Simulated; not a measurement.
Neutral rutherfordium inside a hard spherical wall (all orbitals vanish at R), configuration held at [Rn] 5f14 6d2 7s2 and not refilled when levels cross. Calculated with a radial shooting solver on a logarithmic mesh with Libxc functionals: scalar-relativistic Kohn-Sham, PBE, spin-unpolarised, spherical densities, point nucleus. Eigenvalues in eV, with the zero of energy where the potential of the charges vanishes at infinity; a dash marks a level that is unbound or too diffuse for the functional's potential to be trusted. A positive occupied level is held by the wall or, in an anion where self-interaction has pushed it up, behind a barrier. The pressure on the wall is -dE/dV.

R (bohr)  E (hartree)  kinetic (hartree)    e(6p)    e(5f)   e(7s)   e(6d)  e(7p, empty)  e(7d, empty)  pressure (GPa)
free      -38524.7897          48611.120  -33.381  -17.454  -5.869  -2.130        -1.184             -               0
20        -38524.7897          48611.120  -33.381  -17.454  -5.868  -2.130        -1.183         0.729        < 0.0001
10        -38524.7884          48611.129  -33.262  -17.333  -5.788  -2.029        -0.916         3.131          0.0275
7         -38524.7645          48611.288  -32.345  -16.390  -5.075  -1.211         0.684         8.283            1.27
5         -38524.5661          48612.281  -29.241  -13.125  -1.649   1.945         7.089        21.737            23.8
3.5       -38523.3309          48617.613  -21.681   -4.714  12.980  11.959        31.299        60.123             398
2.5       -38517.0354          48644.096   -1.136   17.133  66.394  42.053        106.25        158.23            5700
2         -38501.9612          48702.834   35.752   49.802  163.07  94.267        227.39        302.31           31700
1.5       -38438.5869          48928.899   165.41   137.77  462.84  263.83        577.81        691.74          268000

Run times: 9 timed runs behind this took 0.19 to 0.24 s of wall time each (median 0.21 s), on one thread (processor not recorded).
